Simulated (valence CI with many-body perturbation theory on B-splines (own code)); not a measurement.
E1 line list for Md⁹⁶⁺

Level of theory: valence CI with perturbative core correlation (CI+MBPT): three valence electrons over a frozen Dirac-Fock core [He], radial functions for each j: 11 s, 11 p, 10 d, 8 f, 5 g, 2 h, with the one-electron correlation potential Σ1 (screened to all orders), the two-electron term Σ2, the three-electron term Σ3, Breit, model QED; selected single and double excitations, second order for the rest, scaled by the run's own slope (own B-spline code, finite nucleus).

No measured spectrum was set against this ion. As an estimate, large intervals hold to a few tenths of a per cent, small ones and those within an open d or f shell to about a per cent.

Lines 51 to 100 of 564 in falling wavelength, among levels below 2655.5 Ry, chosen from the strongest by gf and those to the six lowest levels. Wavelengths and rates use the calculated energies. Electric multipoles are in the length gauge with retardation, E1 and E2 with the static RPA response of the core. Weak lines are less certain than strong ones. Lines between different terms over intervals too small for the method are left out, as are lines whose strength nearly cancels.

Levels are named by their leading jj configuration (3d3/2^4 stands for four electrons in 3d with j = 3/2), which in mixed levels can hold well under half, so a name can repeat and another be missing. Letters in brackets count levels of one name in rising energy.

| λ vac (Å) | Upper | Lower | A (s⁻¹) | log gf | Branch % |
| --- | --- | --- | --- | --- | --- |
| 28.71 | (2s 2p1/2 5p3/2) J=5/2 | (2s 2p1/2 5s) J=3/2 | 3.33e+12 | 0.39 | 2.0 |
| 28.67 | (2s 2p1/2 5p3/2) J=3/2 [b] | (2s 2p1/2 5s) J=3/2 | 1.52e+12 | -0.13 | 0.3 |
| 24.18 | (2p1/2 2p3/2 3d5/2) J=5/2 [b] | (2p1/2 2p3/2 3p3/2) J=3/2 [b] | 3.80e+11 | -0.70 | 0.0 |
| 24.08 | (2p1/2 2p3/2 3d5/2) J=7/2 [b] | (2p1/2 2p3/2 3p3/2) J=5/2 [b] | 3.81e+11 | -0.58 | 0.0 |
| 23.99 | (2s 2p3/2 3d5/2) J=7/2 [a] | (2s 2p3/2 3p3/2) J=5/2 [a] | 4.62e+11 | -0.50 | 0.0 |
| 23.98 | (2s 2p1/2 3d5/2) J=7/2 | (2s 2p1/2 3p3/2) J=5/2 | 5.64e+11 | -0.41 | 0.0 |
| 23.96 | (2s 2p1/2 3d5/2) J=5/2 [a] | (2s 2p1/2 3p3/2) J=3/2 [a] | 5.81e+11 | -0.52 | 0.0 |
| 23.88 | (2p1/2 2p3/2 3d5/2) J=7/2 [a] | (2p1/2 2p3/2 3p3/2) J=5/2 [a] | 5.90e+11 | -0.39 | 0.1 |
| 23.87 | (2s 2p3/2 3d5/2) J=5/2 [b] | (2s 2p3/2 3p3/2) J=3/2 [b] | 5.18e+11 | -0.58 | 0.0 |
| 23.84 | (2s 2p3/2 3d5/2) J=9/2 | (2s 2p3/2 3p3/2) J=7/2 | 5.97e+11 | -0.29 | 14.8 |
| 23.73 | (2s 2p1/2 3d5/2) J=5/2 [b] | (2s 2p1/2 3p3/2) J=3/2 [b] | 5.12e+11 | -0.59 | 0.0 |
| 23.70 | (2p1/2 2p3/2 3d5/2) J=9/2 | (2p1/2 2p3/2 3p3/2) J=7/2 | 5.71e+11 | -0.32 | 0.1 |
| 23.69 | (2p1/2^2 3d5/2) J=5/2 | (2p1/2^2 3p3/2) J=3/2 | 4.09e+11 | -0.69 | 0.0 |
| 23.58 | (2s^2 3d5/2) J=5/2 | (2s^2 3p3/2) J=3/2 | 6.37e+11 | -0.50 | 0.0 |
| 23.49 | (2s 2p3/2 3d5/2) J=7/2 [b] | (2s 2p3/2 3p3/2) J=5/2 [b] | 6.42e+11 | -0.37 | 0.0 |
| 23.29 | (2s 2p1/2 3d5/2) J=3/2 | (2s 2p1/2 3p3/2) J=1/2 | 5.27e+11 | -0.77 | 0.0 |
| 23.12 | (2p1/2 2p3/2 3d5/2) J=5/2 [a] | (2p1/2 2p3/2 3p3/2) J=3/2 [a] | 3.96e+11 | -0.72 | 0.0 |
| 22.85 | (2s 2p3/2 3d5/2) J=5/2 [a] | (2s 2p3/2 3p3/2) J=3/2 [a] | 3.77e+11 | -0.75 | 0.0 |
| 20.36 | (2p1/2^2 2p3/2) J=3/2 | (2s 2p1/2 2p3/2) J=5/2 | 1.50e+11 | -1.43 | 0.1 |
| 15.16 | (2s 2p1/2 4d3/2) J=3/2 [b] | (2s 2p1/2 4p1/2) J=1/2 [b] | 2.50e+12 | -0.46 | 0.0 |
| 15.06 | (2s 2p1/2 4d3/2) J=1/2 | (2s 2p1/2 4p1/2) J=1/2 [b] | 6.54e+12 | -0.35 | 0.2 |
| 15.05 | (2s 2p3/2 3d3/2) J=3/2 [a] | (2s 2p1/2 4p1/2) J=1/2 [b] | 1.94e+12 | -0.58 | 0.0 |
| 14.92 | (2p1/2 2p3/2 3d3/2) J=3/2 [b] | (2p1/2^2 4p1/2) J=1/2 | 3.21e+12 | -0.37 | 0.0 |
| 14.89 | (2s^2 4d3/2) J=3/2 | (2s^2 4p1/2) J=1/2 | 8.29e+12 | 0.04 | 0.3 |
| 14.85 | (2s 2p1/2 4d3/2) J=3/2 [a] | (2s 2p1/2 4p1/2) J=1/2 [a] | 8.17e+12 | 0.03 | 0.5 |
| 14.84 | (2s 2p1/2 4d3/2) J=5/2 | (2s 2p1/2 4p1/2) J=3/2 | 8.17e+12 | 0.21 | 0.7 |
| 14.84 | (2p1/2^2 4d3/2) J=3/2 | (2p1/2^2 4p1/2) J=1/2 | 5.03e+12 | -0.18 | 0.2 |
| 14.76 | (2s 2p1/2 4d3/2) J=3/2 [b] | (2s 2p1/2 4p1/2) J=3/2 | 2.15e+12 | -0.55 | 0.0 |
| 14.66 | (2s 2p3/2 3d3/2) J=3/2 [a] | (2s 2p1/2 4p1/2) J=3/2 | 1.66e+12 | -0.67 | 0.0 |
| 14.64 | (2s 2p1/2 4p3/2) J=3/2 [b] | (2s 2p1/2 4s) J=1/2 [b] | 5.53e+12 | -0.15 | 0.7 |
| 14.62 | (2s 2p1/2 4p3/2) J=1/2 | (2s 2p1/2 4s) J=1/2 [b] | 8.75e+12 | -0.25 | 0.8 |
| 14.49 | (2p1/2^2 4p3/2) J=3/2 | (2p1/2^2 4s) J=1/2 | 1.01e+13 | 0.10 | 1.2 |
| 14.46 | (2s 2p1/2 4p3/2) J=3/2 [a] | (2s 2p1/2 4s) J=1/2 [a] | 1.00e+13 | 0.10 | 2.1 |
| 14.45 | (2s^2 4p3/2) J=3/2 | (2s^2 4s) J=1/2 | 1.04e+13 | 0.11 | 5.0 |
| 14.42 | (2s 2p1/2 4p3/2) J=5/2 | (2s 2p1/2 4s) J=3/2 | 1.02e+13 | 0.28 | 4.4 |
| 14.40 | (2s 2p1/2 4p3/2) J=3/2 [b] | (2s 2p1/2 4s) J=3/2 | 4.66e+12 | -0.24 | 0.6 |
| 6.335 | (2p1/2 2p3/2 3d3/2) J=5/2 [b] | (2p1/2 2p3/2 3p1/2) J=3/2 [b] | 1.58e+13 | -0.24 | 0.2 |
| 6.331 | (2s 2p1/2 3d3/2) J=3/2 [b] | (2s 2p1/2 3p1/2) J=1/2 [b] | 1.45e+13 | -0.46 | 0.2 |
| 6.322 | (2p1/2 2p3/2 3d3/2) J=3/2 [b] | (2p1/2 2p3/2 3p1/2) J=3/2 [b] | 9.45e+12 | -0.64 | 0.1 |
| 6.313 | (2s 2p1/2 3d3/2) J=1/2 | (2s 2p1/2 3p1/2) J=1/2 [b] | 2.01e+13 | -0.62 | 0.2 |
| 6.261 | (2p1/2 2p3/2 3d3/2) J=1/2 [b] | (2p1/2 2p3/2 3p1/2) J=3/2 [b] | 1.82e+13 | -0.67 | 0.2 |
| 6.189 | (2s 2p3/2 3d3/2) J=5/2 [a] | (2s 2p3/2 3p1/2) J=3/2 [a] | 1.23e+13 | -0.37 | 0.2 |
| 6.176 | (2s 2p3/2 3d3/2) J=5/2 [a] | (2s 2p3/2 3p1/2) J=5/2 | 1.41e+13 | -0.31 | 0.2 |
| 6.170 | (2s 2p3/2 3d3/2) J=5/2 [b] | (2s 2p3/2 3p1/2) J=3/2 [b] | 1.95e+13 | -0.17 | 0.6 |
| 6.169 | (2s 2p3/2 3d3/2) J=3/2 [b] | (2s 2p3/2 3p1/2) J=3/2 [b] | 1.14e+13 | -0.58 | 0.2 |
| 6.165 | (2s 2p3/2 3d3/2) J=3/2 [b] | (2s 2p3/2 3p1/2) J=1/2 | 1.46e+13 | -0.48 | 0.2 |
| 6.165 | (2s 2p1/2 4d3/2) J=3/2 [b] | (2s 2p3/2 3p1/2) J=3/2 [a] | 9.18e+12 | -0.68 | 0.2 |
| 6.157 | (2s^2 3d3/2) J=3/2 | (2s^2 3p1/2) J=1/2 | 2.63e+13 | -0.22 | 0.4 |
| 6.149 | (2p1/2^2 3d3/2) J=3/2 | (2p1/2^2 3p1/2) J=1/2 | 2.73e+13 | -0.21 | 2.4 |
| 6.148 | (2s 2p3/2 3d3/2) J=7/2 | (2s 2p3/2 3p1/2) J=5/2 | 2.67e+13 | 0.08 | 0.4 |

The run behind this needed 71 s of wall time on one thread of Arm Neoverse V2. The host was shared, so the time is rough.
